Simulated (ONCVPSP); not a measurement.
## Logarithmic derivatives: astatine, ONCV

```json
{
 "Element": "At (Z = 85)",
 "Generator": "ONCVPSP 4.0.1",
 "Type": "optimised norm-conserving Vanderbilt (ONCV)",
 "Functional": "revPBE",
 "Relativity": "scalar-relativistic",
 "Frozen core": "[Kr] 4d10 4f14",
 "Valence charge": "25",
 "Reference configuration": "5s2 5p6 5d10 6s2 6p3 (charge +2)",
 "Partial waves": "5s+6s: rc 1.25 bohr, ncon 3, nbas 6, qcut 10.4 1/bohr, 3 projectors, debl 2.2 Ha; 5p+6p: rc 1.45 bohr, ncon 3, nbas 8, qcut 10.8 1/bohr, 3 projectors, debl 3 Ha; 5d: rc 1.65 bohr, ncon 5, nbas 9, qcut 9 1/bohr, 2 projectors, debl 0.9 Ha; f scattering state at 0.02 Ha: rc 1.80 bohr, ncon 4, nbas 8, qcut 6.1 1/bohr, 1 projector",
 "Local potential": "polynomial inside 1.15 bohr (lpopt 4, dvloc0 -1 Ha)",
 "Core correction": "Teter function, fcfact 3.5, rcfact 1.25"
}
```

In the d channel the program set the typed energies aside and used -2.154, 0.250 Ha.

The phase is arctan(r·R′/R) of the radial function R(r), unwrapped; energies in Ha, scanned from -9 to 5 Ha. A pole is an energy at which the radial function vanishes at the test radius. The pseudo phase is shifted by a multiple of π to meet the all-electron one at the reference energy, and phase errors are pseudo minus all-electron; the curves can meet again beyond the range given. Levels narrower than the energy grid can be missing from the lists of poles. Where the grid stepped over a known ghost or core level, its pole and its step of π were put in at the level’s energy.

Task: For each channel, where are the poles, and over which energies does the pseudopotential scatter like the atom?

Result:

```json
{"channel": "s", "radius (bohr)": "1.27", "reference energy (Ha)": "-1.37", "poles, all-electron": "-6.74", "poles, pseudo": "-6.74", "unbroken range about the reference energy with phases within 0.05 rad": "the whole range", "phase error 1 Ha above the reference energy (rad)": "+0.000"}
{"channel": "p", "radius (bohr)": "1.47", "reference energy (Ha)": "-0.85", "poles, all-electron": "-4.46", "poles, pseudo": "-4.46", "unbroken range about the reference energy with phases within 0.05 rad": "the whole range", "phase error 1 Ha above the reference energy (rad)": "+0.000"}
{"channel": "d", "radius (bohr)": "1.67", "reference energy (Ha)": "-2.15", "poles, all-electron": "-1.53", "poles, pseudo": "-1.53", "unbroken range about the reference energy with phases within 0.05 rad": "the whole range", "phase error 1 Ha above the reference energy (rad)": "-0.000"}
{"channel": "f", "radius (bohr)": "1.83", "reference energy (Ha)": "0.02", "poles, all-electron": "-7.85, 1.55", "poles, pseudo": "1.62", "unbroken range about the reference energy with phases within 0.05 rad": "-7.9 to 2.7", "phase error 1 Ha above the reference energy (rad)": "+0.006"}
```

Phases in the p channel:

```json
{"E (Ha)": "-8.96", "all-electron": "1.305", "pseudo": "1.305"}
{"E (Ha)": "-8.24", "all-electron": "1.272", "pseudo": "1.272"}
{"E (Ha)": "-7.52", "all-electron": "1.218", "pseudo": "1.218"}
{"E (Ha)": "-6.80", "all-electron": "1.112", "pseudo": "1.112"}
{"E (Ha)": "-6.08", "all-electron": "0.769", "pseudo": "0.769"}
{"E (Ha)": "-5.36", "all-electron": "-0.918", "pseudo": "-0.918"}
{"E (Ha)": "-4.64", "all-electron": "-1.518", "pseudo": "-1.518"}
{"E (Ha)": "-3.92", "all-electron": "-1.673", "pseudo": "-1.673"}
{"E (Ha)": "-3.20", "all-electron": "-1.762", "pseudo": "-1.762"}
{"E (Ha)": "-2.48", "all-electron": "-1.843", "pseudo": "-1.843"}
{"E (Ha)": "-1.76", "all-electron": "-1.938", "pseudo": "-1.938"}
{"E (Ha)": "-1.04", "all-electron": "-2.079", "pseudo": "-2.079"}
{"E (Ha)": "-0.32", "all-electron": "-2.335", "pseudo": "-2.335"}
{"E (Ha)": "0.40", "all-electron": "-2.864", "pseudo": "-2.864"}
{"E (Ha)": "1.12", "all-electron": "-3.623", "pseudo": "-3.623"}
{"E (Ha)": "1.84", "all-electron": "-4.100", "pseudo": "-4.100"}
{"E (Ha)": "2.56", "all-electron": "-4.327", "pseudo": "-4.327"}
{"E (Ha)": "3.28", "all-electron": "-4.450", "pseudo": "-4.450"}
{"E (Ha)": "4.00", "all-electron": "-4.527", "pseudo": "-4.527"}
{"E (Ha)": "4.72", "all-electron": "-4.580", "pseudo": "-4.580"}
```

Timing: the ONCVPSP run behind this took 6.5 s of wall time on one thread (processor not recorded).
